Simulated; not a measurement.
Problem. The mean radii <r> (bohr) of the occupied orbitals of an atom or ion are listed with their occupations. Calculated with a radial shooting solver on a logarithmic mesh with Libxc functionals: Dirac Kohn-Sham, LB94 model potential, spin-unpolarised, spherical densities, finite nucleus; Fermi nuclear charge, rms radius of each element as measured or else 0.836 A^(1/3) + 0.57 fm.

| orbital | occ. | <r> |
|---|---|---|
| 1s1/2 | 2 | 0.01199 |
| 2s1/2 | 2 | 0.04916 |
| 2p1/2 | 2 | 0.03921 |
| 2p3/2 | 4 | 0.05042 |
| 3s1/2 | 2 | 0.1245 |
| 3p1/2 | 2 | 0.1156 |
| 3p3/2 | 4 | 0.1335 |
| 3d3/2 | 4 | 0.1134 |

Name the element and its charge. Open shells, if any, fill j = l - 1/2 first.

Solution. Z = 100, fermium, charge +78: Fm78+ in [Ar] 3d4. The 1s radius gives Z: for a bare nucleus <r> = (2 gamma + 1)/(2Z) with gamma = sqrt(1 - (Z/c)^2), 0.01184 bohr for Z = 100, and screening makes it slightly larger (0.01199 here). The occupations add up to 22, and the charge is Z minus that.

The calculation behind this took 0.08 s (wall time) on one thread (processor not recorded).
